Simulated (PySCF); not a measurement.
Members of one family of related compounds. The calculation used TDDFT PBE0/def2-SVPD, vertical, gas phase, core orbitals frozen in the response in PySCF 2.14.0, density-fitted response routines. Geometries: PBE0-D3(BJ)/def2-SVP; one conformer of each isolated species. Triplets are in the Tamm–Dancoff approximation. 'Strongest' means the level of largest summed f among the lowest 10 singlets; it needn't be the same kind of state in each.

Question: Rank by computed HOMO–LUMO gap, lowest first.
A. `CN(C)C(=O)[SiH3]`
B. `C=C(C)[SiH3]`
C. `C[Si](C)(C)O[SiH3]`
D. `N(=C\[SiH3])/C`
E. `O=C([SiH3])C(F)(F)F`
F. `CC(=O)N[SiH3]`
G. `CN[SiH3]`
H. `B[SiH3]`

Answer: E (5.61 eV), H (6.01 eV), D (6.16 eV), A (6.80 eV), G (7.12 eV), B (7.32 eV), F (7.85 eV), C (8.27 eV).

| SMILES | gap (eV) | first f ≥ 0.01 (nm) | strongest (eV) | f (S1) | LUMO (eV) | S1 mainly |
| --- | --- | --- | --- | --- | --- | --- |
| O=C([SiH3])C(F)(F)F | 5.61 | 174 | 7.71 | 0.001 | -2.48 | H→L (98%) |
| B[SiH3] | 6.01 | 198 | 8.53 | 0.003 | -2.49 | H→L (98%) |
| C/N=C/[SiH3] | 6.16 | 187 | 7.61 | 0.002 | -1.05 | H→L (99%) |
| CN(C)C(=O)[SiH3] | 6.80 | 202 | 6.15 | 0.004 | -0.27 | H→L (97%) |
| CN[SiH3] | 7.12 | 186 | 8.45 | 0.003 | 0.35 | H→L (98%) |
| C=C(C)[SiH3] | 7.32 | 178 | 6.98 | 0.002 | -0.27 | H-1→L (94%) |
| CC(=O)N[SiH3] | 7.85 | 174 | 7.11 | 0.000 | 0.11 | H→L (97%) |
| C[Si](C)(C)O[SiH3] | 8.27 | 176 | 8.35 | 0.011 | 0.17 | H→L (92%) |

H and L stand for HOMO and LUMO.

Cost: 8 timed runs behind this (TDDFT PBE0/def2-SVPD; inputs of 7 to 18 atoms) took 15 s to 4.2 min of wall time each (median 46 s), on one thread of various Arm Neoverse and Intel Xeon processors (where recorded). Some hosts were shared with other jobs.
